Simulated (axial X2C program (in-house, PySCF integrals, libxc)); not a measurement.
LvCl⁺: a run with one poor setting

Computed with an axial X2C code built on PySCF integrals. Two-component (2c) means X2C with spin–orbit coupling and atomic mean-field two-electron Coulomb and Gaunt terms. Basis: Lv dyall-v2z [12s14p10d6f], Cl dyall-v2z [6s6p1d] (cores contracted in-house); Gaussian nuclei, density fitting, unrestricted open shells. Masses: Lv 293 u (mass number), Cl 34.969 u.

One setting of this run was spoiled on purpose, so its numbers are not properties of LvCl⁺. Level: HF, 2c; state Ω = 0 (closed shell).

```
R (Å)  E − E(lowest point) (eV)  SCF iterations
2.269                    1.0088              10
2.373                    0.3930              10
2.451                    0.1389              11
2.530                    0.0183              10
2.608                    0.0000              11
2.699                    0.0751              10
2.791                    0.2252              10
2.908                    0.4917              10
3.051                    0.8834              10
3.260                    1.5016              11
```

Fit: Re 2.585 Å, ωe 345.2 cm⁻¹, residual 0.038 microhartree, De 1.34 eV.

Output at the reference distance:

```
two-component X2C + atomic mean field  HF
basis functions 175  fitting functions 558  grid points 5081
iter        total energy     max residual
   1     -52560.454861434     3.28e+00
   2     -52560.528678809     4.05e-02
   3     -52560.532726037     2.98e-02
   4     -52560.537956634     1.56e-03
   5     -52560.538029289     5.67e-04
   6     -52560.538049324     3.94e-04
   7     -52560.538057034     1.26e-04
   8     -52560.538058182     4.63e-05
   9     -52560.538058309     8.35e-06
  10     -52560.538058316     2.18e-06
  11     -52560.538058317     7.48e-07
converged
one-electron -71032.23988257  Coulomb 18921.95752605  exact exchange -779.28822369  xc functional 0.00000000  nuclear repulsion 400.12939415  atomic mean-field constant -71.09687225
```

Task: Which setting was spoiled?
A. density fitting set too sparse
B. too few iterations allowed
C. integration grid too coarse
D. an excited determinant was followed
E. virtual space cut too low

Result: A. Density fitting set too sparse: ratio 4 between fitting exponents against the usual 2.

Of two timed runs behind this (inputs of 2 atoms), the shorter needed 2.8 s of wall time and the longer 32 s, on one thread of Arm Neoverse V1. The hosts were shared with other jobs.
